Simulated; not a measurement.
Values are calculated unless marked as measured or tabulated.
Kinetic energies: the exact non-interacting value of the Kohn-Sham orbitals and orbital-free approximations, in hartree. Species: Pb4+ [Xe] 4f14 5d10; Rh4+ [Kr] 4d5; Li [He] 2s1; Po4+ [Hg]; Fe19+ [He] 2s2 2p3. Level of theory: non-relativistic Kohn-Sham, r2SCAN, spin-polarised, spherical densities, point nucleus; meta-GGA in the generalised Kohn-Sham scheme (a radial shooting solver on a logarithmic mesh with Libxc functionals). Every spin shell is full or empty, so the densities are truly spherical. Functionals are evaluated on that one density, not self-consistently.

| functional | Pb4+ | Rh4+ | Li | Po4+ | Fe19+ |
|---|---|---|---|---|---|
| exact | 19520.8 | 4682.47 | 7.43996 | 20673.2 | 990.276 |
| Thomas-Fermi | 18629 | 4427.5 | 6.6897 | 19737 | 910.57 |
| von Weizsacker | 6857.6 | 2019.4 | 7.2453 | 7203.7 | 684.75 |
| TF + vW | 25486 | 6446.9 | 13.935 | 26941 | 1595.3 |
| TF + vW/9 | 19391 | 4651.9 | 7.4947 | 20538 | 986.65 |
| TF + vW/5 | 20000 | 4831.4 | 8.1388 | 21178 | 1047.5 |
| LC94 | 19527 | 4687.0 | 7.4770 | 20682 | 990.63 |
| APBEK | 19532 | 4689.8 | 7.4729 | 20687 | 991.16 |
| revAPBEK | 19558 | 4698.7 | 7.5372 | 20714 | 996.07 |
| Perdew 92 | 19392 | 4652.3 | 7.4963 | 20539 | 986.80 |
| Thakkar | 19370 | 4658.8 | 7.4963 | 20513 | 989.28 |
| Pearson | 19361 | 4639.0 | 7.1481 | 20507 | 965.24 |
| LKT | 22603 | 5622.6 | 11.751 | 23909 | 1358.9 |
| PG1 | 21924 | 5423.0 | 11.194 | 23195 | 1299.2 |
| DePristo-Kress | 19484 | 4680.2 | 7.4353 | 20636 | 986.03 |
| Ernzerhof | 19431 | 4666.0 | 7.7073 | 20580 | 999.10 |

Run times: 5 timed runs behind this needed 0.14 to 0.37 s of wall time each (median 0.27 s), on one thread (processor not recorded).
